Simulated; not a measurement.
Input (CCSD(T)/aug-cc-pVDZ):

Input:
```yaml
crystal:
  periodic: [false, false, false]
  atoms:
    - {symbol: C, position_ang: [-0.70135988, 0.09443554, 0.00755393]}
    - {symbol: N, position_ang: [0.53274901, -0.32205473, -0.03424666]}
    - {symbol: H, position_ang: [-0.76010881, 1.24268472, 0.13805788]}
    - {symbol: H, position_ang: [1.23902506, 0.44508517, 0.05634518]}
basis:
  gaussian:
    orbitals: aug-cc-pVDZ
total_charge: -1
magnetization: {spin_polarized: false}
correlation: {method: ccsd_t, electrons: outside_noble_gas}
output: {forces: true}
```

End of the output:

```
mean field -2541.07996200 eV, -93.3829661977 hartree, gradient 3.5e-6 eV, S^2 0.000000; 0 other end points of the search recorded, 0 dependent functions left out
2 core orbitals not correlated
reference -2541.07996200 eV, -93.3829661977 hartree; 6, 6 occupied and 56, 56 virtual orbitals, 636 factors
densities: 0.17 GiB planned
second order -8.88683949 eV of doubles, -0.00000000 eV of singles
coupled cluster: 0.14 GiB planned
cycle   1  -9.01576069 eV  change   -1.3e-1 eV  update   8.8e-2
cycle   2  -9.30350890 eV  change   -2.9e-1 eV  update   2.9e-2
cycle   3  -9.39244841 eV  change   -8.9e-2 eV  update   1.8e-2
cycle   4  -9.38949639 eV  change    3.0e-3 eV  update   6.1e-3
cycle   5  -9.38706371 eV  change    2.4e-3 eV  update   3.6e-3
cycle   6  -9.38793482 eV  change   -8.7e-4 eV  update   1.9e-3
cycle   7  -9.38765049 eV  change    2.8e-4 eV  update   1.2e-3
cycle   8  -9.38737791 eV  change    2.7e-4 eV  update   7.2e-4
cycle   9  -9.38766752 eV  change   -2.9e-4 eV  update   3.9e-4
cycle  10  -9.38766977 eV  change   -2.3e-6 eV  update   1.5e-4
cycle  11  -9.38764274 eV  change    2.7e-5 eV  update   9.1e-5
cycle  12  -9.38770930 eV  change   -6.7e-5 eV  update   4.5e-5
cycle  13  -9.38770667 eV  change    2.6e-6 eV  update   2.2e-5
cycle  14  -9.38771922 eV  change   -1.3e-5 eV  update   1.2e-5
cycle  15  -9.38772775 eV  change   -8.5e-6 eV  update   6.0e-6
cycle  16  -9.38772613 eV  change    1.6e-6 eV  update   3.2e-6
perturbative correction -0.41406141 eV, -0.0152164761 hartree
the calculation of the forces begins
Total energy: -2550.88174954 eV, -93.7431752459 hartree
Atom 0 at    -0.701360     0.094436     0.007554 Å, force    -1.452764     0.395241     0.038383 eV/Å
Atom 1 at     0.532749    -0.322055    -0.034247 Å, force     1.412371    -0.807982    -0.085573 eV/Å
Atom 2 at    -0.760109     1.242685     0.138058 Å, force    -0.042071     0.205774     0.023243 eV/Å
Atom 3 at     1.239025     0.445085     0.056345 Å, force     0.082464     0.206967     0.023948 eV/Å
Dipole moment:     0.569126     0.452345     0.054114 e Å
```
